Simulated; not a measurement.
## Ligand exchange through a proton shuttle

Start structure (CH$_{10}$FNSi, closed shell), relaxed at PBE0-D4/def2-TZVP:

```xyz
14
angstrom
Si -0.9187 -0.2018 -1.2706
H 0.0104 -1.3398 -1.0010
H -1.8406 -0.6421 -2.3541
H -1.7338 -0.0065 -0.0383
C 0.0178 1.3410 -1.7276
H 1.0344 0.2889 1.6662
F 1.3533 1.1389 1.3273
H 0.1994 -1.6652 1.3184
N 0.4658 -1.1426 2.1454
H 0.6246 1.1771 -2.6207
H -0.6715 2.1641 -1.9289
H 0.6714 1.6235 -0.8995
H 1.1459 -1.6911 2.6574
H -0.3582 -1.0448 2.7260
```

The step: CH₆Si ([CH3][SiH3]) + NH₃ + HF → CH₅FSi ([CH3][SiH2][F]) + NH₃ + H₂; bonds formed: Si1–F7, H2–H8, H6–N9; bonds broken: Si1–H2, H6–F7, H8–N9. Computed with an electronic-structure code (basis: def2-TZVPP and def2-QZVPP); correlated methods freeze the cores. Extrapolation: Hartree–Fock as exp(−7.88 √X), correlation as X^−2.97. Energies below are by CCSD(T) at an estimated basis limit (MP2 extrapolated from triple and quadruple zeta, plus CCSD(T) − MP2 in triple zeta).

Question: What are the electronic barrier and the energy of the step, from the start structure to the end structure? (An estimate is asked for; the value comes from the calculation.)

Answer: Computed: Barrier 126.7 kJ/mol; step energy -70.1 kJ/mol (downhill); reverse barrier, their difference, 196.8 kJ/mol. Barrier and step energy count from the start structure, the reverse barrier from the end structure.

The saddle point: One imaginary mode of 549i cm⁻¹.
| pair | start (Å) | saddle (Å) | end (Å) |
| --- | --- | --- | --- |
| Si1–F7 | 3.70 | 1.76 | 1.61 |
| H2–H8 | 2.35 | 1.11 | 0.75 |
| H6–N9 | 1.61 | 1.03 | 1.01 |
| Si1–H2 | 1.49 | 1.66 | 4.18 |
| H6–F7 | 0.97 | 1.79 | 2.34 |
| H8–N9 | 1.01 | 1.20 | 2.67 |

Zero-point energy (harmonic, PBE0-D4): ZPE is 290.5 kJ/mol at the start and 286.4 kJ/mol at the saddle, so the barrier goes from 126.7 to 122.5 kJ/mol.

No T1 diagnostic of these runs exceeds 0.011.

Labels in which every atom is bracketed show which atoms are joined, not bond orders.

For scale, one of the runs: CCSD(T)/def2-TZVPP, 275 basis functions, launched by `dft run in.yaml --threads 8 --pin off --events-out ev --progress --plain --max-ram 19148MiB`. Time: 110 s of wall clock on 8 CPU threads of an Arm Neoverse V2; the host was shared. Peak host memory: 7.7 GiB.
